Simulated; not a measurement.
Consider the redistribution: `[Cu][I]` + `CC(C)(C)[O][Ga]([Cl])[Cl]` → `CC(C)(C)[O][Cu]` + `[Cl][Ga]([Cl])[I]`.

Program: an electronic-structure code. Geometries: PBE0-D4/def2-TZVP. ΔE: electronic, gas phase. CCSD(T)/CBS is the MP2 limit (def2-TZVPP, def2-QZVPP) plus CCSD(T) − MP2 in def2-TZVPP, frozen cores. Elements past krypton have def2 core potentials. For Ga, I outer-core shells are correlated without core-valence functions, which leaves a few kJ/mol of doubt a bond. Scalar relativity is left out up to krypton. One conformer a species, not always the lowest.

```
                    species  CCSD(T)/CBS(def2) energy (Eh)
                  `[Cu][I]`                    -1936.97972
`CC(C)(C)[O][Ga]([Cl])[Cl]`                    -3076.45440
          `CC(C)(C)[O][Cu]`                    -1872.29173
        `[Cl][Ga]([Cl])[I]`                    -3141.09973
```

**Question.** Work out ΔE.

**Answer.** ΔE = (-1872.29173) + (-3141.09973) − (-1936.97972) − (-3076.45440) = 0.04266 Eh = +26.8 kcal/mol.

Largest T1 diagnostic among the species: 0.029, so the coupled-cluster value is less sure than usual.

From PBE to PBE0 (25 % exact exchange), in def2-TZVPP and without D4, ΔE moves by +5.3 kcal/mol. In def2-TZVPP, CCSD(T) changes the Hartree–Fock value by −8.7 kcal/mol (the triples alone add −1.4 kcal/mol) and MP2 by −9.4 kcal/mol.

Wall times of runs on species here: PBE0-D4/def2-TZVP vibrational analysis (3 runs), 19 s to 2.9 min each. They ran on 2 to 4 threads of AMD EPYC 7R13 or Intel Xeon 6975P-C, plus one NVIDIA H100 GPU for one of the runs. Shared hosts and GPUs; development build.
